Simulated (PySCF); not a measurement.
C2H6MgS. Atoms are numbered in the order given.

```xyz
10

Mg    -0.5769     0.3025     0.7421
C     -2.0668     1.3468     1.7716
H     -2.3121     0.8566     2.7299
H     -3.0019     1.4067     1.1879
H     -1.7576     2.3808     2.0030
S      1.0933    -0.8862    -0.3462
C      0.9892    -0.2780    -2.0902
H      0.0147    -0.5010    -2.5485
H      1.7636    -0.8069    -2.6633
H      1.1884     0.8011    -2.1643
```
Charge 0, spin multiplicity 1.

Geometry: B3LYP-D3(BJ)/def2-SVP. The structure was generated by enumeration; whether it is a known compound was not checked. One conformer was computed; it need not be the lowest.

Method: PBE0/def2-TZVP (PySCF).

Atomic charges (e):

| atom | meta-Löwdin | IAO | Löwdin | Mulliken |
|---|---|---|---|---|
| Mg1 | 1.27 | 1.38 | 0.32 | 0.70 |
| C2 | -0.91 | -1.05 | -0.65 | -0.79 |
| H3 | 0.11 | 0.14 | 0.13 | 0.15 |
| H4 | 0.11 | 0.14 | 0.13 | 0.15 |
| H5 | 0.11 | 0.14 | 0.13 | 0.15 |
| S6 | -0.68 | -0.71 | 0.15 | -0.41 |
| C7 | -0.39 | -0.50 | -0.53 | -0.38 |
| H8 | 0.12 | 0.15 | 0.11 | 0.14 |
| H9 | 0.14 | 0.16 | 0.11 | 0.15 |
| H10 | 0.12 | 0.15 | 0.11 | 0.14 |
